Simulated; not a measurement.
Mulliken charges of `CN1BC1F` from PBE/def2-TZVPP (PBE0-D4/def2-TZVP geometry).

```json
{"atom": "C1", "x (Å)": "-0.853", "y (Å)": "-0.111", "z (Å)": "1.091", "charge (e)": "-0.178"}
{"atom": "N2", "x (Å)": "0.053", "y (Å)": "-0.249", "z (Å)": "-0.007", "charge (e)": "0.079"}
{"atom": "B3", "x (Å)": "0.766", "y (Å)": "-0.892", "z (Å)": "-0.960", "charge (e)": "-0.239"}
{"atom": "C4", "x (Å)": "0.794", "y (Å)": "0.647", "z (Å)": "-0.819", "charge (e)": "0.124"}
{"atom": "F5", "x (Å)": "0.029", "y (Å)": "1.443", "z (Å)": "-1.661", "charge (e)": "-0.213"}
{"atom": "H6", "x (Å)": "-0.364", "y (Å)": "0.397", "z (Å)": "1.927", "charge (e)": "0.100"}
{"atom": "H7", "x (Å)": "-1.187", "y (Å)": "-1.096", "z (Å)": "1.418", "charge (e)": "0.104"}
{"atom": "H8", "x (Å)": "-1.723", "y (Å)": "0.477", "z (Å)": "0.792", "charge (e)": "0.118"}
{"atom": "H9", "x (Å)": "1.021", "y (Å)": "-1.947", "z (Å)": "-1.428", "charge (e)": "0.027"}
{"atom": "H10", "x (Å)": "1.546", "y (Å)": "1.281", "z (Å)": "-0.351", "charge (e)": "0.077"}
```

**Question.** By hand: the dipole of these point charges (1 e Å = 4.8032 D).

**Answer.** Σ q r = (-0.151, 0.014, 0.655) e Å, of length 0.672 e Å = 3.23 D.

**Question.** How does the dipole of the full density compare? (An estimate is asked.)

**Answer.** Computed: (-0.076, -0.177, 0.509) e Å, 2.61 D; the point charges give 1.24 times that, at 21° from its direction.

Point charges leave out the atoms' own dipoles, such as those of lone pairs, and Mulliken's split depends on the basis, so the two needn't agree.

Wall-clock times of runs on this molecule (10 atoms): PBE0-D4/def2-TZVPP single point, 9.6 s; PBE0-D4/def2-TZVP relaxation, 82 s; PBE0-D4/def2-TZVP vibrational analysis, 9.2 min. They ran on 2 threads of AMD EPYC. The hosts were shared, and the program was a development build.
